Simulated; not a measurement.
Consider the formal exchange of groups at the Se–Si bond: `C[Se][SiH2]O` + SiH₄ → `C[Se][SiH3]` + silanol.

Program: an electronic-structure code. Geometries: PBE0-D4/def2-TZVP. ΔE: electronic, gas phase. CBS: MP2 limit from def2 TZ/QZ plus the TZ coupled-cluster correction, frozen cores. This one scheme is used for every species. Functionals use def2-TZVPP. For Se outer-core shells are correlated without core-valence functions, which leaves a few kJ/mol of doubt a bond. Scalar relativity is left out up to krypton. Each species was taken in one conformer, which may not be the lowest.

(1) Is it downhill or uphill in electronic energy at CCSD(T)/CBS, and by how much? (Estimate.)

(2) What do these levels give: PBE-D4, r2SCAN-D4, ωB97X-V, CCSD(T)/def2-TZVPP, HF/CBS(def2), MP2/CBS(def2)? (An estimate is asked.)

Largest T1 diagnostic among the species: 0.011.

Results:

(1) The calculation gave: Uphill: ΔE = +8.7 kJ/mol.

(2) Computed: PBE-D4 11.2, r2SCAN-D4 10.4, ωB97X-V 9.2, CCSD(T)/def2-TZVPP 9.0, HF/CBS(def2) 3.5, MP2/CBS(def2) 8.4 kJ/mol.

In def2-TZVPP, CCSD(T) changes the Hartree–Fock value by +5.2 kJ/mol (the triples alone add +0.9 kJ/mol) and MP2 changes it by +4.8 kJ/mol.

Wall times of runs on species here (5 to 10 atoms): PBE-D4/def2-TZVPP single point (4 runs), 0.6 to 5.5 s each; CCSD(T)/def2-TZVPP single point (4 runs), 1 s to 2.9 min each. They ran on 2 to 4 threads of Arm Neoverse V2 (where recorded). Some hosts were shared, so the times are rough. The program was a development build.
